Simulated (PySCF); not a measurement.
## How methods differ on the ionisation energy of Po

Po [Xe] 4f14 5d10 6s2 6p4 (3P) → Po⁺ [Xe] 4f14 5d10 6s2 6p3 (4S), as a difference of total energies. Calculation: PySCF 2.14, in def2-TZVP with the def2 core potential (60 electrons) (6s5p3d2f, 50 functions); a scalar-relativistic core potential. Correlated levels: valence: 5s2 5p6 5d10 frozen. The calculations carry no spin-orbit coupling.

```json
{"method": "UHF", "ionisation energy (eV)": "7.259"}
{"method": "TPSS", "ionisation energy (eV)": "8.278"}
{"method": "M06-L", "ionisation energy (eV)": "8.301"}
{"method": "MP2 (valence)", "ionisation energy (eV)": "7.865"}
{"method": "SCS-MP2 (valence)", "ionisation energy (eV)": "7.922"}
{"method": "CCSD (valence)", "ionisation energy (eV)": "7.984"}
{"method": "CCSD(T) (valence)", "ionisation energy (eV)": "8.010"}
```

Task: How much does correlation contribute at CCSD(T) (valence)?

Result: 8.010 − (7.259) = 0.751 eV, measured against UHF.

Spin-orbit coupling is strong in these open shells (close to jj coupling). The scalar numbers leave it out and a first-order estimate fails, so it can dominate the gap to the real levels.

Errors of the correlated levels include the incompleteness of this basis and the frozen core.

For comparison: 8.418 eV (measured; NIST Atomic Spectra Database, ionization energies).
